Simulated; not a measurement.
The same group exchange along the group F, Cl, Br.

Computed with an electronic-structure code on PBE0-D4/def2-TZVP structures; ΔE is electronic, products minus reactants. CBS: MP2 limit from def2 TZ/QZ plus the TZ coupled-cluster correction, frozen cores. Functionals use def2-TZVPP. Elements past krypton have def2 core potentials. For Br, Cd, Ga outer-core shells are correlated without core-valence functions, which leaves a few kJ/mol of doubt a bond. Scalar relativity is left out up to krypton. One conformer a species, not always the lowest.

```
                                                                             reaction  ωB97X-V (kJ/mol)  r2SCAN-D4 (kJ/mol)
  `[F][Cd][O][SiH3]` + `[CH2]1[CH2][GaH]1` → `[SiH3][Ga]1[CH2][CH2]1` + `[OH][Cd][F]`                53                  20
`[SiH3][O][Cd][Cl]` + `[CH2]1[CH2][GaH]1` → `[SiH3][Ga]1[CH2][CH2]1` + `[OH][Cd][Cl]`                55                  21
`[SiH3][O][Cd][Br]` + `[CH2]1[CH2][GaH]1` → `[SiH3][Ga]1[CH2][CH2]1` + `[OH][Cd][Br]`                55                  21
```

**Question.** Give the CCSD(T)/CBS values in the same order. (Best estimate.)

**Answer.** The calculation gave: 28, 29, 30 kJ/mol.

Largest T1 diagnostic: 0.017, for `[OH][Cd][F]`.

Wall times of runs on species here (4 to 11 atoms): PBE0-D4/def2-TZVPP single point (8 runs), 1.6 to 3.6 s each; CCSD(T)/def2-TZVPP single point (8 runs), 13 s to 4.7 min each. They ran on 2 to 4 threads of various AMD EPYC and Arm Neoverse processors (where recorded). Some hosts were shared, so the times are rough. The program was a development build.
